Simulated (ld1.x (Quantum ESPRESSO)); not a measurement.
# What the settings do to the RRKJ potential of Yb (Z = 70)

Base potential:

* Element: ytterbium (Yb)
* Generator: ld1.x (Quantum ESPRESSO) 7.5
* Type: norm-conserving RRKJ (Kleinman–Bylander form)
* Functional: PBE
* Relativity: scalar-relativistic
* Frozen core: [Kr] 4d10 5s2
* Valence charge: 22
* Reference configuration: 4f14 5p6 5d0 6s2 6p0
* Partial waves: 5p (bound): rc 1.70 bohr; 5d (bound, empty): rc 2.65 bohr; 4f (bound): rc 1.15 bohr; 6s (bound): rc 2.35 bohr
* Local potential: the s channel
* Core correction: a·sin(br)/r model core, default radius (core density twice the valence density)
* rho0: 0.01

Cutoffs, loose and tight: the cutoffs (Ry, on a coarse ladder) from which the occupation-weighted sum of valence levels, in a spherical-Bessel basis at the reference potential, stays within 10 and 1 mRy of its value at 400 Ry. They do not see the model core or the augmentation charge, which bear on the density cutoff. Test errors are all-electron minus pseudo excitation energies from the reference, over the configurations 4f14 5p6 5d0 6s1 6p0; 4f14 5p6 5d0 6s0 6p0; 4f13 5p6 5d0 6s0 6p0; 4f14 5p6 5d1 6s0 6p0; 4f14 5p6 5d0 6s1.5 6p0; 4f14 5p6 5d0 6s1 6p1; 4f14 5p5 5d0 6s2 6p0. A dash means not determined; rows that change the core or the reference have their own tests.

The default core radius of the base comes out at 0.60 bohr.

| change | outcome | cutoff, loose | cutoff, tight | bound ghosts | largest test error (meV) |
| --- | --- | --- | --- | --- | --- |
| base | generated | 230 Ry | over 300 Ry | none | no test is counted, since the test run did not reproduce the reference configuration |
| core correction a·sin(br)/r model core inside 0.90 bohr | generated | 230 Ry | over 300 Ry | none | no test is counted, since the test run did not reproduce the reference configuration |
| wave 5d (bound): rc 2.65 bohr becomes 5d (bound): rc 3.98 bohr | generated | 230 Ry | over 300 Ry | none | no test is counted, since the test run did not reproduce the reference configuration |
| wave 5p (bound): rc 1.70 bohr becomes 5p (bound): rc 2.18 bohr | generated | 230 Ry | over 300 Ry | none | no test is counted, since the test run did not reproduce the reference configuration |
| fully relativistic | generated | 230 Ry | over 300 Ry | none | no test is counted, since the test run did not reproduce the reference configuration |
| reference 4f14 5p6 5d0 6s1 6p0 | generated | 230 Ry | over 300 Ry | none | no test is counted, since the test run did not reproduce the reference configuration |
| wave 6s (bound): rc 2.35 bohr becomes 6s (bound): rc 3.06 bohr | failed: the pseudo-atom did not reach self-consistency | – | – | – | – |
| all radii but the core radius scaled by about 1.06 (s 2.48, p 1.80, d 2.80, f 1.22 bohr) | failed: the pseudo-atom did not reach self-consistency | – | – | – | – |
| local potential all-electron potential smoothed inside 2.15 bohr (lloc = -1) | failed: compute_chi: n is too large | – | – | – | – |
| local potential the d channel | failed: compute_chi: n is too large | – | – | – | – |

Q: What comes out with this change to the base: wave 4f (bound): rc 1.15 bohr becomes 4f (bound): rc 1.50 bohr?

A: outcome: generated; cutoff, loose: 140 Ry; cutoff, tight: 230 Ry; bound ghosts: none; largest test error (meV): no test is counted, since the test run did not reproduce the reference configuration.

Time and hardware: 11 timed runs behind this (4 unconverged or failed) lasted 0.22 to 20 s of wall time each (median 11 s), on one thread (processor not recorded).
